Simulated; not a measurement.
Species: Rh4+. Configuration: [Kr] 4d5 (the NIST ground configuration). Method: scalar-relativistic Kohn-Sham, PBE, spin-polarised, spherical densities, point nucleus; open shells are filled with parallel spins first (spin-orbit coupling, left out, can overturn this in heavy ions); computed with a radial shooting solver on a logarithmic mesh with Libxc functionals.

Normalised radial functions P(r) = r R(r), r in bohr:

r,4d down
0.001452,0.0000
0.00165,0.0000
0.00189,0.0000
0.002148,0.0000
0.002461,0.0000
0.002797,0.0000
0.003205,0.0000
0.003642,0.0000
0.004173,0.0001
0.004743,0.0001
0.005434,0.0001
0.006176,0.0002
0.007019,0.0003
0.008042,0.0004
0.00914,0.0006
0.01047,0.0009
0.0119,0.0013
0.01363,0.0019
0.0155,0.0026
0.01775,0.0038
0.02018,0.0054
0.02312,0.0077
0.02628,0.0107
0.0301,0.0152
0.03421,0.0209
0.03889,0.0286
0.04455,0.0396
0.05063,0.0533
0.05801,0.0721
0.06593,0.0948
0.07554,0.1249
0.08585,0.1595
0.09836,0.2029
0.1118,0.2495
0.1281,0.3035
0.1456,0.3558
0.1654,0.4053
0.1895,0.4491
0.2154,0.4750
0.2468,0.4780
0.2805,0.4504
0.3214,0.3825
0.3653,0.2792
0.4185,0.1293
0.4756,-0.0434
0.5449,-0.2481
0.6193,-0.4449
0.7096,-0.6390
0.8064,-0.7894
0.9166,-0.8932
1.05,-0.9422
1.193,-0.9292
1.367,-0.8603
1.554,-0.7567
1.78,-0.6221
2.024,-0.4873
2.318,-0.3496
2.635,-0.2365
3.019,-0.1421
3.431,-0.0797
3.931,-0.0383
4.468,-0.0169

4d down (empty): eigenvalue -51.790 eV, 1 radial node at r = 0.461 bohr, <r> = 1.31 bohr, 90 % of the charge inside 2.02 bohr.

Time and hardware: the run behind this took 0.14 s on one thread (processor not recorded).
